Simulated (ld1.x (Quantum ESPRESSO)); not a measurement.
Building the TM potential for rhodium (LDA (PZ), fully relativistic).

| Property | Result |
| --- | --- |
| Element | Rh (Z = 45) |
| Generator | ld1.x (Quantum ESPRESSO) 7.5 |
| Type | norm-conserving Troullier–Martins (Kleinman–Bylander form) |
| Functional | LDA (PZ) |
| Relativity | fully relativistic |
| Frozen core | [Ar] 3d10 |
| Valence charge | 17 |
| Reference configuration | 4s2 4p6 4d8 5s1 5p0 |
| Partial waves | 4s (bound): rc 1.35 bohr; 4p (bound): rc 1.35 bohr; 4d (bound): rc 1.40 bohr |
| Local potential | the d channel |
| Core correction | none |

Open shells are filled in proportion to 2j + 1 (rel_dist='average').

Occupied shells without a wave of their own: 5s. They enter only through the test configuration that unscreens the potential.

All-electron outer shells of the reference configuration (LDA (PZ), scalar-relativistic, ld1.x):

```
shell  level (eV)  outermost node (bohr)  outermost maximum (bohr)
   3p     -482.56                   0.15                      0.34
   3d     -301.01                      –                      0.29
   4s      -82.55                   0.47                      0.88
   4p      -50.53                   0.47                      0.94
   4d       -6.15                   0.46                      1.15
   5s       -4.59                   1.19                      2.63
   5p       -0.97                   1.35                      3.78
```

(1) What does a ghost test show?

(2) Tests: 4s2 4p6 4d8 5s0 5p0; 4s2 4p6 4d7 5s0 5p0; 4s2 4p6 4d6 5s0 5p0; 4s2 4p6 4d8 5s0 5p1; 4s2 4p6 4d7 5s1 5p1; 4s2 4p6 4d8.5 5s0.5 5p0; 4s2 4p6 4d7 5s1 5p0. Which has the largest error in its energy relative to the reference configuration, and how large is it?

## Answers

(1) No extra level below or beside the all-electron valence levels (s, p1/2, p3/2, d3/2, d5/2, f tested).

(2) 4s2 4p6 4d6 5s0 5p0, with -459 meV (all-electron minus pseudo) on +60.29 eV.

Time and hardware: the calculation behind this took 2.3 s (wall time) on one thread (processor not recorded).
